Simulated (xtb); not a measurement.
These are GFN2-xTB in xtb values and carry that method's errors.

```
xtb start.xyz --ohess tight --gfn 2 --chrg 0 --uhf 0 --iterations 400

# start.xyz
6

C     -0.648706     0.000853     0.011161
Si     1.011316     0.865531     0.001608
Cl     2.602525    -0.464924    -0.004879
H     -1.386911     0.771856    -0.330533
H     -0.886695    -0.346357     1.035096
H     -0.691528    -0.826958    -0.712453
```

Output:

```
[...]
          :  unpaired electrons                  0          :
          ...................................................

 iter      E             dE          RMSdq      gap      omega  full diag
   1    -10.0038345 -0.100038E+02  0.140E-04    2.49       0.0  T
   2    -10.0038345 -0.868994E-11  0.112E-04    2.49     365.7  T
   3    -10.0038345 -0.139941E-10  0.731E-05    2.49     558.4  T

   *** convergence criteria satisfied after 3 iterations ***

         #    Occupation            Energy/Eh            Energy/eV
      -------------------------------------------------------------
         1        2.0000           -1.0359919             -28.1908
       ...           ...                  ...                  ...
         3        2.0000           -0.5508269             -14.9888
         4        2.0000           -0.4705147             -12.8034
         5        2.0000           -0.4681630             -12.7394
         6        2.0000           -0.4278783             -11.6432
         7        2.0000           -0.4187662             -11.3952
         8        2.0000           -0.4133114             -11.2468
         9        2.0000           -0.3476587              -9.4603 (HOMO)
        10                         -0.2561505              -6.9702 (LUMO)
        11                         -0.1856623              -5.0521
        12                         -0.1311065              -3.5676
        13                         -0.0389256              -1.0592
        14                         -0.0211202              -0.5747
       ...                                ...                  ...
        25                          0.5652324              15.3808
      -------------------------------------------------------------
                  HL-Gap            0.0915082 Eh            2.4901 eV
             Fermi-level           -0.3019046 Eh           -8.2152 eV


         :::::::::::::::::::::::::::::::::::::::::::::::::::::
         ::                     SUMMARY                     ::
         :::::::::::::::::::::::::::::::::::::::::::::::::::::
         :: total energy              -9.938532565420 Eh    ::
         :: gradient norm              0.000060767638 Eh/a0 ::
         :: HOMO-LUMO gap              2.490063577101 eV    ::
         ::.................................................::
         :: SCC energy               -10.003834259678 Eh    ::
         :: -> isotropic ES            0.013655754837 Eh    ::
         :: -> anisotropic ES         -0.005407241442 Eh    ::
         :: -> anisotropic XC         -0.006437308626 Eh    ::
         :: -> dispersion             -0.003142897362 Eh    ::
         :: repulsion energy           0.065301694258 Eh    ::
         :: add. restraining           0.000000000000 Eh    ::
         :: total charge              -0.000000000000 e     ::
         :::::::::::::::::::::::::::::::::::::::::::::::::::::

           -------------------------------------------------
          |                Numerical Hessian                |
           -------------------------------------------------
step length          :   0.00500
SCC accuracy         :   0.30000
Hessian scale factor :   1.00000
frozen atoms in %    :   0.00000    0
RMS gradient         :   0.00006
estimated CPU  time      0.00 min
estimated wall time      0.00 min

writing file <hessian>.

 projected vibrational frequencies (cm⁻¹)
eigval :       -0.00    -0.00     0.00     0.00     0.00     0.00
eigval :       76.19   202.47   403.89   693.70   722.95   822.97
eigval :     1360.28  1467.30  1480.52  2994.35  2995.41  3027.15
           -------------------------------------------------
          |                Property Printout                |
           -------------------------------------------------

    * Orbital Energies and Occupations

         #    Occupation            Energy/Eh            Energy/eV
      -------------------------------------------------------------
         1        2.0000           -1.0359917             -28.1908
         2        2.0000           -0.6518770             -17.7385
         3        2.0000           -0.5508269             -14.9888
         4        2.0000           -0.4705148             -12.8034
         5        2.0000           -0.4681630             -12.7394
         6        2.0000           -0.4278784             -11.6432
         7        2.0000           -0.4187662             -11.3952
         8        2.0000           -0.4133114             -11.2468
         9        2.0000           -0.3476589              -9.4603 (HOMO)
        10                         -0.2561509              -6.9702 (LUMO)
        11                         -0.1856626              -5.0521
        12                         -0.1311067              -3.5676
        13                         -0.0389256              -1.0592
        14                         -0.0211205              -0.5747
        15                         -0.0129821              -0.3533
        16                          0.0418539               1.1389
        17                          0.0460785               1.2539
        18                          0.0464735               1.2646
        19                          0.0565994               1.5401
        20                          0.0598612               1.6289
       ...                                ...                  ...
        25                          0.5652320              15.3807
      -------------------------------------------------------------
                  HL-Gap            0.0915080 Eh            2.4901 eV
             Fermi-level           -0.3019049 Eh           -8.2153 eV

     #   Z          covCN         q      C6AA      α(0)
     1   6 C        3.646    -0.196    24.750     7.149
     2  14 Si       1.672     0.423   183.956    28.837
     3  17 Cl       0.801    -0.334   109.785    16.028
     4   1 H        0.925     0.023     2.690     2.565
     5   1 H        0.925     0.042     2.425     2.435
     6   1 H        0.924     0.042     2.424     2.435

 Mol. C6AA /au·bohr⁶  :       1111.233310
 Mol. C8AA /au·bohr⁸  :      49568.951402
 Mol. α(0) /au        :         59.450571

Wiberg/Mayer (AO) data.
largest (>0.10) Wiberg bond orders for each atom

 ---------------------------------------------------------------------------
     #   Z sym  total        # sym  WBO       # sym  WBO       # sym  WBO
 ---------------------------------------------------------------------------
     1   6 C    3.979 --     2 Si   1.010     4 H    0.991     5 H    0.973
                             6 H    0.973
     2  14 Si   2.138 --     3 Cl   1.078     1 C    1.010
     3  17 Cl   1.117 --     2 Si   1.078
     4   1 H    0.999 --     1 C    0.991
     5   1 H    0.998 --     1 C    0.973
     6   1 H    0.998 --     1 C    0.973
 ---------------------------------------------------------------------------

Topologies differ in total number of bonds
Writing topology from bond orders to xtbtopo.mol

molecular dipole:
                 x           y           z       tot (Debye)
 q only:       -0.623       1.082      -0.206
   full:       -0.633       0.015      -0.005       1.610
molecular quadrupole (traceless):
                xx          xy          yy          xz          yz          zz
 q only:       -5.911       4.824       3.769      -0.940      -0.297       2.143
  q+dip:       -3.085       0.797       0.584      -0.172       0.378       2.500
   full:       -3.090      -0.082      -1.276      -0.015       1.101       4.366

           -------------------------------------------------
          |                Geometry Summary                 |
           -------------------------------------------------

      molecular mass/u    :       78.5729944
   center of mass at/Å    :        1.3189180       0.1141365      -0.0163382
  moments of inertia/u·Å² :        0.3080016E+02   0.1165481E+03   0.1442409E+03
rotational constants/cm⁻¹ :        0.5473228E+00   0.1446409E+00   0.1168714E+00

 * 4 selected distances

     #   Z          #   Z                                           value/Å
     2  14 Si       3  17 Cl                                      2.0894404 (max)
     1   6 C        4   1 H                                       1.0879726 (min)
     1   6 C        5   1 H                                       1.0902779
     1   6 C        6   1 H                                       1.0903578

 * 2 distinct bonds (by element types)

   Z      Z             #   av. dist./Å        max./Å        min./Å
   1 H    6 C           3     1.0895361     1.0903578     1.0879726
  14 Si  17 Cl          1     2.0894404     2.0894404     2.0894404

           -------------------------------------------------
          |               Frequency Printout                |
           -------------------------------------------------
 projected vibrational frequencies (cm⁻¹)
eigval :       -0.00    -0.00     0.00     0.00     0.00     0.00
eigval :       76.19   202.47   403.89   693.70   722.95   822.97
eigval :     1360.28  1467.30  1480.52  2994.35  2995.41  3027.15
 reduced masses (amu)
   1: 22.05   2: 28.20   3: 28.52   4: 31.22   5: 28.85   6: 10.20   7:  2.62   8: 18.87
   9: 30.89  10: 16.19  11:  2.94  12:  3.81  13:  2.94  14:  1.61  15:  1.63  16:  1.89
  17:  1.60  18:  1.70
 IR intensities (km·mol⁻¹)
   1:  0.20   2:  0.48   3:  0.27   4:  0.15   5:  0.03   6:  0.89   7:  0.01   8:  5.65
   9:105.29  10: 76.69  11:  2.26  12: 65.95  13:  7.09  14:  0.18  15:  3.46  16:  9.59
Molecule has the following symmetry elements: (sigma)
It seems to be the Cs point group
  17: 23.87  18: 17.40
 Raman intensities (Ä⁴*amu⁻¹)
   1:  0.00   2:  0.00   3:  0.00   4:  0.00   5:  0.00   6:  0.00   7:  0.00   8:  0.00
   9:  0.00  10:  0.00  11:  0.00  12:  0.00  13:  0.00  14:  0.00  15:  0.00  16:  0.00
  17:  0.00  18:  0.00
 output can be read by thermo (or use thermo option).
 writing <g98.out> molden fake output.
 recommended (thermochemical) frequency scaling factor: 1.0
           -------------------------------------------------
          |             Thermodynamic Functions             |
           -------------------------------------------------

cs  symmetry found (for desy threshold:  0.10E+00) used in thermo

          ...................................................
          :                      SETUP                      :
          :.................................................:
          :  # frequencies                          12      :
          :  # imaginary freq.                       0      :
          :  linear?                             false      :
          :  only rotor calc.                    false      :
          :  symmetry                               cs      :
          :  rotational number                       1      :
          :  scaling factor                  1.0000000      :
          :  rotor cutoff                   50.0000000 cm⁻¹ :
          :  imag. cutoff                  -20.0000000 cm⁻¹ :
          :.................................................:

    mode    ω/cm⁻¹     T·S(HO)/kcal·mol⁻¹    T·S(FR)/kcal·mol⁻¹   T·S(vib)
   ------------------------------------------------------------------------
       1     76.19    -1.18863 ( 84.35%)    -0.93110 ( 15.65%)    -1.14834
       2    202.47    -0.62926 ( 99.63%)    -0.64198 (  0.37%)    -0.62930
   ------------------------------------------------------------------------

   temp. (K)  partition function   enthalpy   heat capacity  entropy
                                   cal/mol     cal/K/mol   cal/K/mol   J/K/mol
 298.15  VIB   6.64                 1226.449      7.635      7.742
         ROT  0.550E+05              888.752      2.981     24.671
         INT  0.365E+06             2115.201     10.616     32.413
         TR   0.674E+27             1481.254      4.968     38.982
         TOT                        3596.4551    15.5838    71.3941   298.7130

       T/K    H(0)-H(T)+PV         H(T)/Eh          T*S/Eh         G(T)/Eh
   ------------------------------------------------------------------------
    298.15    0.573132E-02    0.427451E-01    0.339216E-01    0.882347E-02
   ------------------------------------------------------------------------

         :::::::::::::::::::::::::::::::::::::::::::::::::::::
         ::                  THERMODYNAMIC                  ::
         :::::::::::::::::::::::::::::::::::::::::::::::::::::
         :: total free energy          -9.929709090730 Eh   ::
         ::.................................................::
         :: total energy               -9.938532565432 Eh   ::
         :: zero point energy           0.037013804698 Eh   ::
         :: G(RRHO) w/o ZPVE           -0.028190329996 Eh   ::
         :: G(RRHO) contrib.            0.008823474702 Eh   ::
         :::::::::::::::::::::::::::::::::::::::::::::::::::::

optimized geometry written to: xtbopt.xyz

           -------------------------------------------------
          | TOTAL ENERGY               -9.938532565432 Eh   |
          | TOTAL ENTHALPY             -9.895787444782 Eh   |
          | TOTAL FREE ENERGY          -9.929709090730 Eh   |
          | GRADIENT NORM               0.000060817091 Eh/α |
          | HOMO-LUMO GAP               2.490058592510 eV   |
           -------------------------------------------------

------------------------------------------------------------------------
```

Cost: very roughly 0.25 core-seconds.
